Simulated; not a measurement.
Q: Ac, 89 electrons, occupied as [Rn] 6d1 7s2. Calculated with a radial shooting solver on a logarithmic mesh with Libxc functionals: Dirac Kohn-Sham, PBE, spin-unpolarised, spherical densities, finite nucleus; open shells are shared between the two j in proportion to 2j + 1; Fermi nuclear charge, rms radius 5.6697 fm.

Spin-orbit splittings of the eigenvalues, e(l+1/2) - e(l-1/2), with zeta = 2 splitting/(2l+1) and mean radii in bohr:

| shell | occ. | splitting (eV) | zeta (eV) | <r> j=l-1/2 | <r> j=l+1/2 |
|---|---|---|---|---|---|
| 2p | 6 | 3249 | 2166 | 0.04833 | 0.05815 |
| 3p | 6 | ? | ? | 0.1455 | 0.1632 |
| 3d | 10 | 153.1 | 61.24 | 0.1410 | 0.1463 |
| 4p | 6 | 190.0 | 126.7 | 0.3365 | 0.3724 |
| 4d | 10 | 35.24 | 14.10 | 0.3710 | 0.3819 |
| 4f | 14 | 8.875 | 2.536 | 0.3761 | 0.3817 |
| 5p | 6 | 42.61 | 28.40 | 0.7480 | 0.8280 |
| 5d | 10 | 6.170 | 2.468 | 0.9449 | 0.9745 |
| 6p | 6 | 6.698 | 4.465 | 1.809 | 2.049 |
| 6d | 1 | 0.3772 | 0.1509 | 3.446 | 3.656 |

Estimate the 3p splitting.

A: 741.9 eV (zeta = 494.6 eV).

The run behind this took 0.21 s on one thread (processor not recorded).
